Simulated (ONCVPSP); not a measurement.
Building the ONCV potential for Tc (LDA (Perdew-Wang 92), scalar-relativistic).

* Element: technetium (Tc)
* Generator: ONCVPSP 4.0.1
* Type: optimised norm-conserving Vanderbilt (ONCV)
* Functional: LDA (Perdew-Wang 92)
* Relativity: scalar-relativistic
* Frozen core: [Kr]
* Valence charge: 7
* Reference configuration: 4d6 5s1
* Partial waves: 5s: rc 3.10 bohr, ncon 4, nbas 7, qcut 2.2 1/bohr, 2 projectors, debl 2.9 Ha; p scattering state at 0.12 Ha: rc 2.35 bohr, ncon 4, nbas 9, qcut 3.9 1/bohr, 2 projectors, debl 3.6 Ha; 4d: rc 1.55 bohr, ncon 3, nbas 6, qcut 5.3 1/bohr, local
* Local potential: the d channel
* Core correction: none

**Question.** Does the generator finish with these settings?

**Answer.** Yes, a potential is produced and its reference levels are reproduced.

**Question.** Estimate the cutoffs (Ha) at which the residual kinetic energy of the hardest occupied pseudo-wave falls to 1 and 0.1 mHa per electron.

**Answer.** 47 Ha and 75 Ha.

**Question.** Does the potential have ghost states?

**Answer.** Ghosts flagged at negative energy: p at -4.1 eV (a further GHOST(-) flag falls on a real empty level of the atom); GHOST(+) flagged for s at 3.4 eV. A true bound ghost makes a file unfit for plane-wave use.

**Question.** Which valence shell sets the plane-wave cutoff?

**Answer.** 4d: 47 Ha for 1 mHa per electron, against 3 Ha for 5s.

Its largest configuration-test error is -24 meV (4d5 5s2). 2 of 4 tests not solved or not reliable.

The ONCVPSP run behind this took 3.7 s of wall time on one thread (processor not recorded).
